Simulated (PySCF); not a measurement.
C₄H₁₂AlN (SMILES CC(C)(C)[NH][AlH2]), singlet, geometry from GFN2-xTB (such geometries of metal compounds can be far from the true shape), atoms displaced at random by about 0.03 Å a coordinate; TPSS/STO-3G, gradient by finite differences (PySCF).

Input for PySCF:
```python
from pyscf import gto, scf, dft

mol = gto.M(
    atom='''
Al   -1.14967700    1.28336931    1.13493069
H    -1.96530111    0.70769129    2.25128728
H    -0.61488705    2.71612172    1.32424799
N    -0.79934034    0.39168170   -0.31360146
C     0.43777110   -0.43181580   -0.43619879
C     1.25180452    0.06249453   -1.60335114
C     1.14073964   -0.29038204    0.86832663
C    -0.04481787   -1.94225639   -0.73143460
H    -1.32349201    0.27448215   -1.19308661
H     1.60596497    1.03363637   -1.41998650
H     2.16691907   -0.55563696   -1.59418493
H     0.81368401   -0.00337517   -2.52927072
H     2.04543064   -0.91414268    0.88432025
H     0.42621001   -0.67219944    1.67998512
H     1.35570712    0.74032688    1.10497657
H     0.85117646   -2.58769493   -0.76185498
H    -0.66579435   -2.23372262    0.07653385
H    -0.57496372   -2.01680381   -1.66844459
''',
    basis='sto-3g',
    verbose=4,
)

mf = dft.RKS(mol)
mf.xc = 'tpss'
mf.conv_tol = 1e-11
mf.kernel()
scan, done = mf.as_scanner(), []
scan.scf_summary = {}
def energy(d):
    c = mol.atom_coords()
    c[3, 2] += d
    e = scan(mol.set_geom_(c, unit='Bohr', inplace=False))
    done.append(scan.converged)
    return e
h = 1e-4
fd = (energy(h) - energy(-h)) / (2 * h)
print('dE/dx =', fd)
```

Q: Write the output that PySCF gives for this input, abridged.

A: 
```
PySCF version 2.14.0

[INPUT] verbose = 4
[INPUT] num. atoms = 18
[INPUT] num. electrons = 56
[INPUT] charge = 0
[INPUT] spin (= nelec alpha-beta = 2S) = 0
[INPUT] symmetry False subgroup None
[INPUT] Mole.unit = angstrom
[INPUT] Symbol           X                Y                Z      unit          X                Y                Z       unit  Magmom
[...]
nuclear repulsion = 308.229874663749
number of shells = 32
number of NR pGTOs = 138
number of NR cGTOs = 46
basis = sto-3g
ecp = {}

******** <class 'pyscf.dft.rks.RKS'> ********
method = RKS
initial guess = minao
damping factor = 0
level_shift factor = 0
DIIS = <class 'pyscf.scf.diis.CDIIS'>
diis_start_cycle = 1
diis_space = 8
diis_damp = 0
SCF conv_tol = 1e-11
SCF conv_tol_grad = None
SCF max_cycles = 50
direct_scf = True
direct_scf_tol = 1e-13
XC library pyscf.dft.libxc version 7.1.2
    S. Lehtola, C. Steigemann, M. J. T. Oliveira, and M. A. L. Marques,  SoftwareX 7, 1–5 (2018)
XC functionals = tpss
    J. Tao, J. P. Perdew, V. N. Staroverov, and G. E. Scuseria,  Phys. Rev. Lett. 91, 146401 (2003)
    J. P. Perdew, J. Tao, V. N. Staroverov, and G. E. Scuseria,  J. Chem. Phys. 120, 6898 (2004)
    J. Tao, J. P. Perdew, V. N. Staroverov, and G. E. Scuseria,  Phys. Rev. Lett. 91, 146401 (2003)
    J. P. Perdew, J. Tao, V. N. Staroverov, and G. E. Scuseria,  J. Chem. Phys. 120, 6898 (2004)
radial grids:
    Treutler-Ahlrichs [JCP 102, 346 (1995); DOI:10.1063/1.469408] (M4) radial grids

becke partition: Becke, JCP 88, 2547 (1988); DOI:10.1063/1.454033
pruning grids: <function nwchem_prune>
grids dens level: 3
symmetrized grids: False
atomic radii adjust function: <function treutler_atomic_radii_adjust>
small_rho_cutoff = 0
Set gradient conv threshold to 3.16228e-06
Initial guess from minao.
tot grids = 207256
init E= -451.439949365688
[...]
cycle= 1 E= -451.251744704897  delta_E= 0.188  |g|= 0.598  |ddm|= 4.97
[...]
cycle= 2 E= -449.735136520908  delta_E= 1.52  |g|= 1.69  |ddm|= 3.77
[...]
cycle= 3 E= -451.341433721577  delta_E= -1.61  |g|= 0.257  |ddm|= 3.58
[...]
cycle= 4 E= -451.360536166418  delta_E= -0.0191  |g|= 0.124  |ddm|= 0.329
[...]
cycle= 5 E= -451.365379953232  delta_E= -0.00484  |g|= 0.0359  |ddm|= 0.185
[...]
cycle= 6 E= -451.365778309718  delta_E= -0.000398  |g|= 0.00788  |ddm|= 0.0554
[...]
cycle= 7 E= -451.365797648544  delta_E= -1.93e-05  |g|= 0.00157  |ddm|= 0.0122
[...]
cycle= 8 E= -451.365798531545  delta_E= -8.83e-07  |g|= 0.000155  |ddm|= 0.00259
[...]
[...]
converged SCF energy = -451.365798540296
converged SCF energy = -451.365797473033
[...]
  14 H      0.426210010000  -0.672199440000   1.679985120000 AA    0.805420190448  -1.270272842686   3.174711770145 Bohr
  15 H      1.355707120000   0.740326880000   1.104976570000 AA    2.561915161923   1.399015045854   2.088103091361 Bohr
  16 H      0.851176460000  -2.587694930000  -0.761854980000 AA    1.608490393077  -4.890034711626  -1.439697258836 Bohr
  17 H     -0.665794350000  -2.233722620000   0.076533850000 AA   -1.258168976783  -4.221123990046   0.144628015759 Bohr
  18 H     -0.574963720000  -2.016803810000  -1.668444590000 AA   -1.086523962361  -3.811206847879  -3.152903329112 Bohr

******** <class 'pyscf.scf.hf.RKS_Scanner'> ********
method = RKS_Scanner
initial guess = minao
damping factor = 0
level_shift factor = 0
DIIS = <class 'pyscf.scf.diis.CDIIS'>
diis_start_cycle = 1
diis_space = 8
diis_damp = 0
SCF conv_tol = 1e-11
SCF conv_tol_grad = None
SCF max_cycles = 50
direct_scf = True
direct_scf_tol = 1e-13
XC library pyscf.dft.libxc version 7.1.2
    S. Lehtola, C. Steigemann, M. J. T. Oliveira, and M. A. L. Marques,  SoftwareX 7, 1–5 (2018)
XC functionals = tpss
    J. Tao, J. P. Perdew, V. N. Staroverov, and G. E. Scuseria,  Phys. Rev. Lett. 91, 146401 (2003)
    J. P. Perdew, J. Tao, V. N. Staroverov, and G. E. Scuseria,  J. Chem. Phys. 120, 6898 (2004)
    J. Tao, J. P. Perdew, V. N. Staroverov, and G. E. Scuseria,  Phys. Rev. Lett. 91, 146401 (2003)
    J. P. Perdew, J. Tao, V. N. Staroverov, and G. E. Scuseria,  J. Chem. Phys. 120, 6898 (2004)
radial grids:
    Treutler-Ahlrichs [JCP 102, 346 (1995); DOI:10.1063/1.469408] (M4) radial grids

becke partition: Becke, JCP 88, 2547 (1988); DOI:10.1063/1.454033
pruning grids: <function nwchem_prune>
grids dens level: 3
symmetrized grids: False
atomic radii adjust function: <function treutler_atomic_radii_adjust>
small_rho_cutoff = 0
Set gradient conv threshold to 3.16228e-06
tot grids = 207256
init E= -451.365822366722
[...]
cycle= 1 E= -451.365799599742  delta_E= 2.28e-05  |g|= 3.62e-05  |ddm|= 0.000285
[...]
cycle= 2 E= -451.365799600289  delta_E= -5.47e-10  |g|= 1.94e-05  |ddm|= 0.000128
[...]
cycle= 3 E= -451.36579960045  delta_E= -1.61e-10  |g|= 4.11e-06  |ddm|= 4.12e-05
[...]
cycle= 4 E= -451.365799600455  delta_E= -5.34e-12  |g|= 9.56e-07  |ddm|= 6.96e-06
[...]
Extra cycle  E= -451.365799600457  delta_E= -1.48e-12  |g|= 1.08e-06  |ddm|= 2.66e-06
converged SCF energy = -451.365799600457
dE/dx = 0.01063711863480421
```
